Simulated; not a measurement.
Program: an electronic-structure code. Geometries: PBE0-D4/def2-TZVP. ΔE: electronic, gas phase. CBS: MP2 limit from def2 TZ/QZ plus the TZ coupled-cluster correction, frozen cores. Functionals use def2-TZVPP. B3LYP here is the variant with VWN-RPA as its local correlation; programs differ in this. For Ge, Se outer-core shells are correlated without core-valence functions, which leaves a few kJ/mol of doubt a bond. Scalar relativity is left out up to krypton.

`[SiH3]C([SiH3])=[Se]` + `[SH][GeH3]` → `[SiH3][S][GeH3]` + `[SiH3]C=[Se]`  (ligand exchange at the Si–C bond)

```json
{"level": "PBE0-D4", "ΔE (kJ/mol)": "-57.6"}
{"level": "B3LYP-D4", "ΔE (kJ/mol)": "-54.3"}
{"level": "PBE0", "ΔE (kJ/mol)": "-59.1"}
{"level": "HF/def2-QZVPP", "ΔE (kJ/mol)": "-62.2"}
```

Task: What does CCSD(T)/CBS give? (Best estimate.)

Result: The calculation gave: -57.2 kJ/mol. The listed levels differ from it by -0.4, 2.9, -1.9, -5.0 kJ/mol.

Largest T1 diagnostic among the species: 0.014.

Leaving LDA and LC-ωPBE aside and taking each functional with its dispersion term where it has one, the values, not all of them listed here, spread over 8.0 kJ/mol, from r2SCAN0-D4 to BLYP-D4. LDA lies +4.6 kJ/mol from PBE without D4. From BLYP to BHLYP (50 % exact exchange), in def2-TZVPP and without D4, ΔE moves by −4.6 kJ/mol.

CCSD(T)/CBS has its own doubt, a few kJ/mol and more with outer-core shells, so smaller differences from it don't rank the levels.

Wall times of runs on species here (6 to 10 atoms): BLYP-D4/def2-TZVPP single point (4 runs), 1.3 to 3.3 s each on 2 threads; PBE0-D4/def2-TZVP vibrational analysis (4 runs), 33 s to 2.2 min each on 2 threads, plus one NVIDIA H100 GPU for one of the runs. They ran on AMD EPYC 7R13 or Intel Xeon at 2.7 GHz (where recorded). Some hosts and some GPUs were shared with other jobs. The program was a development build.
